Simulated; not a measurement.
Reactions of C₂H₆BCl (`CB(C)Cl`).

Program: an electronic-structure code. Geometries: PBE0-D4/def2-TZVP. ΔE: electronic, gas phase. CBS: MP2 limit from def2 TZ/QZ plus the TZ coupled-cluster correction, frozen cores. This one scheme is used for every species. Functionals use def2-TZVPP. For Ge, Mg, Se outer-core shells are correlated without core-valence functions, which leaves a few kJ/mol of doubt a bond. Scalar relativity is left out up to krypton. Each species was taken in one conformer, which may not be the lowest.

```tsv
reaction	CCSD(T)/CBS(def2) (kcal/mol)
`CB(C)Cl` + H₂ → `CBC` + HCl	?
`CB(C)Cl` + H₂Se → `CB(Cl)[SeH]` + CH₄	?
`CB(C)Cl` + CH₃OH → dimethyl ether + `CBCl`	22.1
`CB(C)Cl` + GeH₄ → `C[B](Cl)[GeH3]` + CH₄	2.6
`CB(C)Cl` + `CC[Si]O` → `CC[Si]OC` + `CBCl`	26.7
`CB(C)Cl` + `[MgH][SH]` → `C[S][MgH]` + `CBCl`	20.5
`CB(C)Cl` + `CBCO` → `CBCOC` + `CBCl`	20.9
```

**Question.** Fill in the missing values. (Best estimate.)

**Answer.** The program gave: `CB(C)Cl` + H₂ → `CBC` + HCl: +20.7 kcal/mol; `CB(C)Cl` + H₂Se → `CB(Cl)[SeH]` + CH₄: -17.0 kcal/mol.

Largest T1 diagnostic: 0.013, for `CC[Si]OC`.

Wall-clock times of runs on species here: PBE0-D4/def2-TZVP vibrational analysis (17 runs), 0.15 s to 2.6 min each. They ran on 2 to 4 threads of various AMD EPYC and Arm Neoverse processors (where recorded). Some shared hosts; development build.
